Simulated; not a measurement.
All-electron atom: neutral astatine in [Xe] 4f14 5d10 6s1 6p5 6d1 (not the ground configuration). All-electron calculation, scalar-relativistic Kohn-Sham, LDA (Slater exchange, VWN5 correlation), spin-polarised, spherical densities, point nucleus; open shells are filled with parallel spins first (spin-orbit coupling, left out, can overturn this in heavy ions). Program: a radial shooting solver on a logarithmic mesh with Libxc functionals.

Local quantities along the radius. ELF = 1/(1 + alpha^2) is the electron localisation function; alpha = (tau - tau_W)/tau_unif compares the Pauli kinetic energy density with that of the uniform gas (summed over spins). tau is taken from the large components.

| r (bohr) | ELF | alpha |
|---|---|---|
| 0.0005919 | 1.000 | 0.01918 |
| 0.0008282 | 1.000 | 0.02069 |
| 0.001159 | 0.999 | 0.02307 |
| 0.001622 | 0.999 | 0.02687 |
| 0.002269 | 0.999 | 0.03317 |
| 0.003176 | 0.998 | 0.04422 |
| 0.004444 | 0.996 | 0.06525 |
| 0.006219 | 0.988 | 0.1098 |
| 0.008702 | 0.955 | 0.2167 |
| 0.01218 | 0.802 | 0.4967 |
| 0.01704 | 0.454 | 1.096 |
| 0.02384 | 0.346 | 1.376 |
| 0.03337 | 0.592 | 0.8308 |
| 0.04669 | 0.742 | 0.5896 |
| 0.06534 | 0.523 | 0.9551 |
| 0.09143 | 0.373 | 1.298 |
| 0.129 | 0.684 | 0.6795 |
| 0.1805 | 0.531 | 0.9405 |
| 0.2525 | 0.350 | 1.364 |
| 0.3534 | 0.713 | 0.6338 |
| 0.4945 | 0.489 | 1.022 |
| 0.692 | 0.395 | 1.238 |
| 0.9683 | 0.672 | 0.6989 |
| 1.355 | 0.397 | 1.233 |
| 1.896 | 0.405 | 1.212 |
| 2.653 | 0.626 | 0.7734 |
| 3.713 | 0.270 | 1.645 |
| 5.195 | 0.044 | 4.656 |
| 7.27 | 0.046 | 4.571 |
| 10.17 | 0.028 | 5.908 |
| 14.24 | 0.006 | 12.93 |
| 19.92 | 0.000 | 56.12 |

On this mesh the ELF has minima near r = 0.024, 0.077, 0.21, 0.58, 1.6 bohr, which separate the shells, and maxima near 0.047 (0.74), 0.15 (0.70), 0.35 (0.71), 0.97 (0.67), 2.7 (0.63).

Self-consistent cycle (total energy in hartree, residual of the potential): 1: -22851.99456, 9e+00; 2: -22855.23011, 4e+00; 3: -22855.38643, 8e-01; 4: -22855.19453, 7e-02; 5: -22855.20260, 1e-01; 6: -22855.20332, 3e-02; 7: -22855.20360, 2e-03; 8: -22855.20362, 3e-05; 9: -22855.20362, 1e-04; 10: -22855.20362, 3e-06; 11: -22855.20362, 2e-05; 12: -22855.20362, 5e-07; 13: -22855.20362, 2e-07; 14: -22855.20362, 8e-08; 15: -22855.20362, 1e-09.

Cost: the calculation behind this took 0.49 s of wall time on one thread (processor not recorded).
